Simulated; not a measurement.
Species: Fl. Configuration: [Rn] 5f14 6d10 7s1.5 7p2.5 (fractional occupations, a model configuration).

Method: non-relativistic Kohn-Sham, LDA (Slater exchange, Perdew-Wang correlation), spin-polarised, spherical densities, point nucleus; open shells are filled with parallel spins first (spin-orbit coupling, left out, can overturn this in heavy ions); relativity is left out, which matters for an element this heavy; computed with a radial shooting solver on a logarithmic mesh with Libxc functionals.

Energy parts (hartree):
total: -42683.9546
kinetic: 42674.6954
electron-nucleus: -101123.7010
Hartree: 16369.4195
exchange-correlation: -604.3685

Orbitals (lengths in bohr, moments of r in powers of bohr; r(90%) holds 90 % of the orbital's charge):
orbital,occ.,eigenvalue (hartree),r(90%)
1s up,1,-5759.504,0.0235
1s down,1,-5759.504,0.0235
2s up,1,-1043.968,0.0841
2s down,1,-1043.968,0.0841
2p up,3,-1017.276,0.0745
2p down,3,-1017.275,0.0745
3s up,1,-283.2329,0.196
3s down,1,-283.2325,0.196
3p up,3,-269.5011,0.189
3p down,3,-269.5007,0.189
3d up,5,-243.7391,0.168
3d down,5,-243.7387,0.168
4s up,1,-80.91802,0.393
4s down,1,-80.91739,0.393
4p up,3,-74.10325,0.392
4p down,3,-74.10260,0.392
4d up,5,-61.25320,0.388
4d down,5,-61.25258,0.388
4f up,7,-43.10945,0.367
4f down,7,-43.10889,0.367
5s up,1,-20.30828,0.755
5s down,1,-20.30712,0.755
5p up,3,-17.29089,0.777
5p down,3,-17.28968,0.777
5d up,5,-11.77875,0.828
5d down,5,-11.77739,0.828
5f up,7,-4.65312,0.962
5f down,7,-4.65143,0.962
6s up,1,-3.55441,1.56
6s down,1,-3.55107,1.56
6p up,3,-2.51682,1.70
6p down,3,-2.51265,1.69
6d up,5,-0.86231,2.20
6d down,5,-0.85150,2.18
7s up,1,-0.34970,4.16
7s down,0.5,-0.30095,4.19
7p up,2.5,-0.16215,5.29
7p down,0,-0.11430,5.65

The highest occupied level is 7p up at -4.412 eV. The electron density at the nucleus is 1.076e+06 e/bohr^3.

Run time: the run behind this took 0.31 s of wall time on one thread (processor not recorded).
